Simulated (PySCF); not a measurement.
CBrF2, charge +1, singlet, at a GFN2-xTB geometry (a state made from the parent by changing its charge); PySCF with PBE0/6-31G.

Input for PySCF:
```python
from pyscf import gto, scf, dft

mol = gto.M(
    atom='''
F    -1.556998   -1.012065    0.073744
C    -0.850154    0.027100    0.006400
F    -1.490798    1.105349   -0.098398
Br    0.929460   -0.028633    0.005242
''',
    basis='6-31g',
    charge=1,
    spin=0,
    verbose=3,
)

mf = dft.RKS(mol)
mf.xc = 'pbe0'
mf.kernel()
mf.analyze()
```

Task: Write the output that PySCF gives for this input, abridged.

Result: 
```
converged SCF energy = -2810.56325447595
**** MO energy ****
MO #1   energy= -483.50176879641   occ= 2
MO #2   energy= -62.9465993557085  occ= 2
MO #3   energy= -56.7247195734677  occ= 2
MO #4   energy= -56.7202160375641  occ= 2
MO #5   energy= -56.7186442073728  occ= 2
MO #6   energy= -25.1682408507865  occ= 2
MO #7   energy= -25.1682172395705  occ= 2
MO #8   energy= -10.8185854075772  occ= 2
MO #9   energy= -9.08514365025618  occ= 2
MO #10  energy= -6.90059181344282  occ= 2
MO #11  energy= -6.88474708646435  occ= 2
MO #12  energy= -6.8793567828167   occ= 2
MO #13  energy= -2.96203113526043  occ= 2
MO #14  energy= -2.95751018582837  occ= 2
MO #15  energy= -2.95360521110345  occ= 2
MO #16  energy= -2.94046777649323  occ= 2
MO #17  energy= -2.94017844305831  occ= 2
MO #18  energy= -1.70997639547577  occ= 2
MO #19  energy= -1.63465995010341  occ= 2
MO #20  energy= -1.19035660468201  occ= 2
MO #21  energy= -1.00143095987007  occ= 2
MO #22  energy= -0.929773742946042 occ= 2
MO #23  energy= -0.891355252774012 occ= 2
MO #24  energy= -0.882416888343858 occ= 2
MO #25  energy= -0.781750395547629 occ= 2
MO #26  energy= -0.769584294596406 occ= 2
MO #27  energy= -0.741425824752629 occ= 2
MO #28  energy= -0.62955020770983  occ= 2
MO #29  energy= -0.61097562908233  occ= 2
MO #30  energy= -0.388108769906955 occ= 0
MO #31  energy= -0.275985530881685 occ= 0
MO #32  energy= -0.115009251887218 occ= 0
MO #33  energy= -0.0844082844756153 occ= 0
MO #34  energy= 0.0152252103240502 occ= 0
MO #35  energy= 0.0953702155244853 occ= 0
MO #36  energy= 0.103605123808153  occ= 0
MO #37  energy= 0.113434678969511  occ= 0
 ** Mulliken atomic charges  **
charge of    0F =     -0.01873
charge of    1C =      0.54650
charge of    2F =     -0.01873
charge of    3Br =      0.49095

WARN: System has nonzero charge 1; the dipole moment is origin-dependent.
Location of origin: [0. 0. 0.]

Dipole moment(X, Y, Z, Debye): -0.41215,  0.01485,  0.02400
```
